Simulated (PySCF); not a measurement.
# Identify the compound

Molecular formula: C6H14OSi. Simulated spectra:

¹H NMR (400 MHz, computed): δ 4.07 (s, 2H), 2.49 (s, 3H), 1.07 (s, 9H).

¹³C{¹H} NMR (computed): δ 246.1 (C), 45.0 (CH3), 29.4 (CH3), 22.3 (C).

- GFN2-xTB geometry
- shielding tensors at PBE0/pcSseg-1 (GIAO)
- program: PySCF 2.14
- single conformer, gas phase, rapidly exchanging positions averaged, non-relativistic Hamiltonian

Scale: ¹H (31.72 ppm) and ¹³C (186.93 ppm) vs TMS (reference shieldings calculated alike).

Question: Which of these isomers gave the spectra?
A. C=C(C)O[Si](C)(C)C
B. CC(=O)[SiH2]C(C)(C)C
C. CC(C)OC1C[SiH2]C1

Answer: B. 

1. The formula gives 1 degree of unsaturation (no ring in the answer).
2. 4 carbon signals for 6 carbons: some carbons are equivalent by symmetry or fast rotation.
3. Carbon types of the structure: 2 × C, 4 × CH3, leaving 2 H on heteroatoms.
4. δC 246.1: carbonyl carbon.
5. δC 45.0: methyl carbon α to a carbonyl; α to the electron-withdrawing carbonyl group.
6. δC 29.4: methyl carbon; saturated and bonded to C and H only.
7. δH 4.07: hydrogen on a silicon bonded to 2 C.
8. δH 2.49: hydrogen on a methyl carbon α to a carbonyl; α to C=O.

The others: C=C(C)O[Si](C)(C)C would give 4 signals for carbon-bound and other non-exchanging H, not 3; CC(C)OC1C[SiH2]C1 would give 7 signals for carbon-bound and other non-exchanging H, not 3.

Shifts are as computed. Against solution values, carbons near 30 ppm lie about +3 ppm off and those near 130 ppm about +5 ppm. Of 1211 compounds with measured shifts, 218 miss one by over three times the rms of a fit or turn the order of signals round; such compounds aren't used in these exercises. Multiplicities follow the n + 1 count of equivalent neighbours, as no J values were calculated; m marks all less simple cases, F and P coupling included.

Run times: 3 timed runs behind this (PBE0/pcSseg-1 NMR shielding; inputs of 22 atoms) needed 59 s to 2.7 min of wall time each, on one thread of Intel Xeon at 2.5 GHz (where recorded). Some hosts were shared, so the times are rough.
